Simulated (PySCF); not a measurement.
Work out the structure from these simulated measurements.

Formula: CH8GeOSi.

| Property | Result |
| --- | --- |
| Polarisability | 73.0 au [CAM-B3LYP/def2-SVPD] |
| Rotational structure | rotational constants A, B, C: 7.563, 1.770, 1.535 GHz [PBE0-D3(BJ)/def2-SVP] |
| NMR, other nuclei | isotropic shieldings of nuclei other than C and H, by class: 333 (1 O), 389 (1 Si), 1330 (1 Ge) ppm [GIAO PBE0/pcSseg-1] |
| 13C NMR | chemical shifts (computed TMS as zero) by class: -1.0 (1 C) ppm [GIAO PBE0/pcSseg-1] |
| Triplet | lowest triplet excitation (Tamm–Dancoff): 6.66 eV [TDA CAM-B3LYP/def2-SVPD] |
| XPS | Si2p3/2 107.2, C1s 290.5, O1s 537.2, Si1s 1847.1 eV [ΔSCF SCAN, pcX-2 on the ionised atom, pcseg-1 elsewhere, spin-free X2C, 2p3/2 from a spin–orbit splitting computed afterwards within the 2p shell] |
| UV, strongest line | among the 10 lowest singlet transitions: S7 at 8.39 eV (148 nm, f = 0.120) [TDDFT CAM-B3LYP/def2-SVPD] |

Gas-phase values; electronic properties from PySCF, density fitting. Levels stand in brackets. One conformer (not necessarily the lowest) at the PBE0-D3(BJ)/def2-SVP geometry, without solvent, vibrations or thermal averaging. Relativistic effects, spin–orbit coupling among them, are left out (core-ionisation runs apart) although an element past zinc is present. NMR classes are plain means over equivalent atoms (diastereotopic ones count apart unless rotation or inversion swaps them), as if these changed places fast.

Q: Propose a structure and show how it fits.

A: Numbering: `[CH3:1][GeH2:2][O:3][SiH3:4]`. The one carbon: sp3 carbon bound to germanium [C1] (-1.0 ppm). The other shieldings belong to: 333 ppm, oxygen bonded to Ge and Si [O3]; 389 ppm, oxygen-bound silicon [Si4]; 1330 ppm, germanium bonded to C, O and 2 H [Ge2]. The core levels belong to: Si2p3/2 107.2 eV, oxygen-bound silicon [Si4]; C1s 290.5 eV, sp3 carbon bound to germanium [C1]; O1s 537.2 eV, oxygen bonded to Ge and Si [O3]; Si1s 1847.1 eV, oxygen-bound silicon [Si4]. No core level of Ge was computed. The optimised geometry has point group C1 and is an asymmetric top. Structure: `[CH3][GeH2][O][SiH3]`. Computed isomers that give other values at the same levels: `O[SiH2][CH2][GeH3]` (13C chemical shifts (computed TMS as zero) by class: -5.2 (1 C) ppm); `CO[SiH2][GeH3]` (core binding energies: Si2p3/2 107.1, C1s 292.4, O1s 538.0, Si1s 1846.9 eV); `C[O][GeH2][SiH3]` (13C chemical shifts (computed TMS as zero) by class: 59.3 (1 C) ppm). The assignments are read from this structure; whether some other isomer fits the data as well wasn't checked. NMR values of atoms bound to Ge lack the spin–orbit term that these neighbours bring.

Shape of the structure used: `[CH3:1][GeH2:2][O:3][SiH3:4]`: C1–Ge2–O3–Si4 -65°.

Run times: 7 timed runs behind this (inputs of 12 atoms) took 26 s to 5 min of wall time each (median 38 s), on one thread of AMD EPYC or Intel Xeon at 2.5 GHz (where recorded). Among them: PBE0/pcSseg-1 NMR shielding (3 runs), 26 to 37 s each; PBE0-D3(BJ)/def2-SVP geometry optimisation, 2.9 min; TDDFT CAM-B3LYP/def2-SVPD, 5 min. Each time covers all that its run computed. Some hosts were shared, so the times are rough.
